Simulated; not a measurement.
Input (CCSD(T)/aug-cc-pVDZ):

Input:
```yaml
crystal:
  periodic: [false, false, false]
  atoms:
    - {symbol: C, position_ang: [-2.35417190, 0.07608942, -0.07374204]}
    - {symbol: C, position_ang: [-1.13845496, 0.18525793, 0.47864528]}
    - {symbol: C, position_ang: [0.10161686, -0.69758492, 0.18502119]}
    - {symbol: C, position_ang: [1.30038884, 0.05204366, -0.18558989]}
    - {symbol: N, position_ang: [2.22369139, 0.68716770, -0.46635726]}
    - {symbol: H, position_ang: [-2.33933676, -0.74094104, -0.83540601]}
    - {symbol: H, position_ang: [-0.91162219, 0.93051683, 1.25082103]}
    - {symbol: H, position_ang: [-0.14448421, -1.38124696, -0.63127198]}
    - {symbol: H, position_ang: [0.37333025, -1.31333932, 1.05435056]}
basis:
  gaussian:
    orbitals: aug-cc-pVDZ
total_charge: -1
magnetization: {spin_polarized: false}
correlation: {method: ccsd_t, electrons: outside_noble_gas}
output: {forces: true}
```

Output:

```
Functional definition: HF
integrals: 0.45 GiB planned
1522 factors; integrals over basis functions are off by at most 6.4e-4 eV
mean field: 0.64 GiB planned
mean field evaluation 1: about -5660.5035 eV, gradient 3.7e1 eV
mean field evaluation 2: about -5660.5136 eV, gradient 3.7e1 eV
mean field evaluation 4: about -5664.7708 eV, gradient 5.6e0 eV
mean field evaluation 8: about -5664.9157 eV, gradient 6.0e-1 eV
mean field evaluation 16: about -5663.0730 eV, gradient 2.8e1 eV
mean field -5664.91932056 eV, -208.1819452103 hartree, gradient 2.6e-6 eV, S^2 0.000000; 0 other end points of the search recorded, 0 dependent functions left out
5 core orbitals not correlated
reference -5664.91932056 eV, -208.1819452103 hartree; 13, 13 occupied and 133, 133 virtual orbitals, 1522 factors
densities: 2.59 GiB planned
second order -19.52711753 eV of doubles, -0.00000000 eV of singles
coupled cluster: 1.35 GiB planned
cycle   1  -19.65757584 eV  change   -1.3e-1 eV  update   1.2e-1
cycle   2  -20.26966896 eV  change   -6.1e-1 eV  update   3.8e-2
cycle   3  -20.42466335 eV  change   -1.5e-1 eV  update   2.2e-2
cycle   4  -20.42477655 eV  change   -1.1e-4 eV  update   7.7e-3
cycle   5  -20.42353260 eV  change    1.2e-3 eV  update   4.9e-3
cycle   6  -20.42513539 eV  change   -1.6e-3 eV  update   2.1e-3
cycle   7  -20.42440313 eV  change    7.3e-4 eV  update   1.1e-3
cycle   8  -20.42387284 eV  change    5.3e-4 eV  update   5.5e-4
cycle   9  -20.42389865 eV  change   -2.6e-5 eV  update   2.3e-4
cycle  10  -20.42399796 eV  change   -9.9e-5 eV  update   9.8e-5
cycle  11  -20.42386040 eV  change    1.4e-4 eV  update   6.1e-5
cycle  12  -20.42390757 eV  change   -4.7e-5 eV  update   2.8e-5
cycle  13  -20.42390435 eV  change    3.2e-6 eV  update   1.4e-5
cycle  14  -20.42390701 eV  change   -2.7e-6 eV  update   7.6e-6
cycle  15  -20.42391604 eV  change   -9.0e-6 eV  update   4.0e-6
perturbative correction -0.94458112 eV, -0.0347127160 hartree
the calculation of the forces begins
Total energy: -5686.28781772 eV, -208.9672229968 hartree
Atom 0 at    -2.354172     0.076089    -0.073742 Å, force    -1.598827     0.182374    -0.448704 eV/Å
Atom 1 at    -1.138455     0.185258     0.478645 Å, force     1.397095     0.023421     0.514757 eV/Å
Atom 2 at     0.101617    -0.697585     0.185021 Å, force    -0.516093    -0.219539     0.167784 eV/Å
Atom 3 at     1.300389     0.052044    -0.185590 Å, force    -1.861449    -1.157781     0.531741 eV/Å
Atom 4 at     2.223691     0.687168    -0.466357 Å, force     2.559494     1.696126    -0.764609 eV/Å
Atom 5 at    -2.339337    -0.740941    -0.835406 Å, force    -0.013479    -0.352802    -0.313448 eV/Å
Atom 6 at    -0.911622     0.930517     1.250821 Å, force     0.058964     0.337808     0.337309 eV/Å
Atom 7 at    -0.144484    -1.381247    -0.631272 Å, force    -0.110472    -0.290317    -0.370828 eV/Å
Atom 8 at     0.373330    -1.313339     1.054351 Å, force     0.084766    -0.219289     0.345998 eV/Å
Dipole moment:     1.273851    -0.660687     0.116877 e Å
```
